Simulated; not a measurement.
Two members of one family (Series GaMe2X), computed with an electronic-structure code in the gas phase. The two geometries come from different levels. Binding counts from free atoms in the multiplicity of their measured ground term, without zero-point energy. The structures are stationary points that may keep the symmetry of their start.

First: GaMe2Cl (singlet, charge 0, PBE-D4/def2-SVP geometry).

```
atom   x (Å)   y (Å)   z (Å)
 Ga1  -0.100  -0.034  -0.527
  C2  -0.746   1.622   0.324
  H3   0.121   2.238   0.642
  H4  -1.340   1.387   1.230
  H5  -1.363   2.209  -0.380
  C6   0.856  -1.582   0.229
  H7   0.159  -2.172   0.861
  H8   1.696  -1.251   0.873
  H9   1.242  -2.235  -0.577
Cl10  -0.525  -0.183  -2.674
```

```csv
level,HOMO (eV),LUMO (eV),gap (eV),binding per atom (eV)
LDA (SPW92)/def2-TZVP,-6.71,-1.99,4.72,4.04
PBE-D4/def2-SVP,-6.38,-1.57,4.81,3.65
PBE0-D4/def2-SVP,-7.71,-0.80,6.91,3.63
PBE0-D4/def2-TZVP,-7.83,-0.91,6.92,3.60
LC-ωPBE/def2-TZVP,-10.55,1.17,11.72,3.59
```

Second: GaMe2(OH) (singlet, charge 0, PBE0-D4/def2-SVP geometry).

```xyz
11

Ga    0.2818   -0.1878    0.0024
C     0.8912    1.6646   -0.1673
H     0.0887    2.3525   -0.4695
H     1.7097    1.7209   -0.8995
H     1.2924    2.0067    0.8005
C    -1.5512   -0.8926    0.1019
H    -2.0652   -0.4851    0.9885
H    -1.5799   -1.9901    0.1600
H    -2.1279   -0.5747   -0.7815
O     1.6540   -1.3451    0.0817
H     1.4063   -2.2693    0.1828
```

Question: What does the change do? Estimate second minus first.

Answer: 
```json
{"level": "LDA (SPW92)/def2-TZVP", "Δ HOMO (eV)": "0.11", "Δ LUMO (eV)": "0.72", "Δ gap (eV)": "0.60", "Δ binding per atom (eV)": "0.14"}
{"level": "PBE-D4/def2-SVP", "Δ HOMO (eV)": "0.11", "Δ LUMO (eV)": "0.71", "Δ gap (eV)": "0.59", "Δ binding per atom (eV)": "0.09"}
{"level": "PBE0-D4/def2-SVP", "Δ HOMO (eV)": "0.09", "Δ LUMO (eV)": "0.72", "Δ gap (eV)": "0.63", "Δ binding per atom (eV)": "0.07"}
{"level": "PBE0-D4/def2-TZVP", "Δ HOMO (eV)": "0.12", "Δ LUMO (eV)": "0.71", "Δ gap (eV)": "0.59", "Δ binding per atom (eV)": "0.08"}
{"level": "LC-ωPBE/def2-TZVP", "Δ HOMO (eV)": "0.11", "Δ LUMO (eV)": "0.72", "Δ gap (eV)": "0.61", "Δ binding per atom (eV)": "0.10"}
```

Time and hardware: 16 timed runs behind this (inputs of 10 to 11 atoms) took 0.55 to 27 s of wall time each (median 1.6 s), on 4 threads of Arm Neoverse V2 or Intel Xeon 6975P-C. For example: PBE-D4/def2-SVP single point (2 runs, 10 to 11 atoms), 0.55 to 0.85 s each; PBE0-D4/def2-SVP single point (2 runs, 10 to 11 atoms), 0.6 to 1.2 s each; LC-wPBE/def2-TZVP single point (2 runs, 10 to 11 atoms), 1.1 to 1.9 s each; PBE0-D4/def2-TZVP single point (6 runs, 10 to 11 atoms), 1.1 to 5 s each; PBE-D4/def2-SVP relaxation (10 atoms), 12 s; PBE0-D4/def2-SVP relaxation (11 atoms), 27 s. Each time covers all that its run computed. The hosts were shared with other jobs. The program was a development build.
